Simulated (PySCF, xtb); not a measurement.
Ga(F)(OH)2(OH2) (FGaH4O3), SMILES O.[OH][Ga]([OH])[F] (of its parts, which are bonded in the computed structure), neutral, multiplicity 1. One conformer was computed; it need not be the lowest.

Harmonic wavenumbers (cm⁻¹) from GFN2-xTB (xtb) at its own minimum, in rising order: 94, 119, 133, 150, 160, 189, 239, 275, 294, 423, 440, 489, 530, 576, 668, 671, 1422, 3477, 3500, 3647, 3666.

### Question
What does B3LYP-D3(BJ)/def2-SVP run with PySCF give at its own minimum? (Estimate from the structure and the level; the computed values follow.)

### Answer
84, 128, 164, 182, 218, 224, 265, 334, 348, 612, 634, 679, 710, 729, 810, 835, 1600, 3692, 3796, 3850, 3868. Paired by order, the mean absolute difference is 125 cm⁻¹ and the zero-point energies are 30.3 and 34.0 kcal/mol.
